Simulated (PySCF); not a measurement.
Cl$_{2}$F$_{2}$Si, singlet, geometry from GFN2-xTB; WB97X/6-31G, TDA run with PySCF.

Starting point, a job that works:

Here is a job for PySCF.
```python
from pyscf import gto, scf, dft, tdscf

mol = gto.Mole()
mol.atom = '''
    F    -0.113740   -1.277460    1.216380
    Si   -0.034609   -0.249884   -0.001454
    F    -0.235804   -1.246317   -1.231061
    Cl   -1.557966    1.001020    0.090440
    Cl    1.771521    0.540885   -0.081471
'''
mol.basis = '6-31g'
mol.charge = 0
mol.spin = 0
mol.verbose = 3
mol.build()

mf = dft.RKS(mol)
mf.xc = 'wb97x'
mf.kernel()
td = mf.TDA()
td.nstates = 5
td.kernel()
td.analyze()
```

It converges to -1409.49759 Eh.

Edit:
```diff
 mf.kernel()
-td = mf.TDA()
+td = mf.TDDFT_TDA()
 td.nstates = 5
```

### Question
Predict the outcome of the edited job.

### Answer
The class name is misspelt. The run stops with an error: `AttributeError: 'RKS' object has no attribute 'TDDFT_TDA'`.

Edit:
```diff
 td = mf.TDA()
-td.nstates = 5
+td.nstate = 5
 td.kernel()
```

### Question
Predict the outcome of the edited job.

### Answer
td.nstate is no attribute, so the default of three states ran. The run ends without an error and gives excitation energies of 8.31, 8.36, 8.82 eV, where the correct input gives 8.31, 8.36, 8.82, 8.93, 10.13 eV.

Edit:
```diff
 td.nstates = 5
+td.max_cycle = 1
 td.kernel()
```

### Question
What does the program do after this edit?

### Answer
td.max_cycle is too small. The run doesn't converge: `TD-SCF states [0, 1, 2, 3, 4] not converged.`.
